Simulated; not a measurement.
Someone meant to run WB97X/6-31G on C₃H₇O, charge +1, singlet, geometry from GFN2-xTB.

Input for the program:
Input:
```yaml
crystal:
  periodic: [false, false, false]
  atoms:
    - {symbol: C, position_ang: [1.26954243, -0.51583496, 0.42347639]}
    - {symbol: C, position_ang: [0.00914533, 0.05602927, -0.04131588]}
    - {symbol: C, position_ang: [-1.26760724, -0.54379591, 0.33688306]}
    - {symbol: O, position_ang: [0.08605670, 1.08994692, -0.77297584]}
    - {symbol: H, position_ang: [1.18030343, -0.95387353, 1.41596058]}
    - {symbol: H, position_ang: [1.54213088, -1.33867750, -0.24775418]}
    - {symbol: H, position_ang: [2.07947599, 0.21060167, 0.37675653]}
    - {symbol: H, position_ang: [-2.08929776, -0.25830725, -0.31950050]}
    - {symbol: H, position_ang: [-1.52117278, -0.20226655, 1.34780334]}
    - {symbol: H, position_ang: [-1.19873495, -1.62886268, 0.40901627]}
    - {symbol: H, position_ang: [-0.74764167, 1.47342013, -1.11273667]}
basis:
  gaussian:
    orbitals: 6-31G
hamiltonian:
  xc: {name: wB97X}
total_charge: 1
kpoints:
  mp_grid: {grid: [1, 1, 1]}
```

The log (banner, timings and long lists left out):

```
Error: invalid value for `basis.gaussian`: such a run doesn't read kpoints; remove what it names
```

Problem. Why isn't this the intended calculation, and what should change?

Solution. A plane-wave key was typed in a Gaussian-basis run. The program stops before any SCF cycle: `Error: invalid value for 'basis.gaussian': such a run doesn't read kpoints; remove what it names`. Mend: drop it.
```diff
 total_charge: 1
-kpoints:
-  mp_grid: {grid: [1, 1, 1]}
```
The mended run converges to -193.36265 Eh.
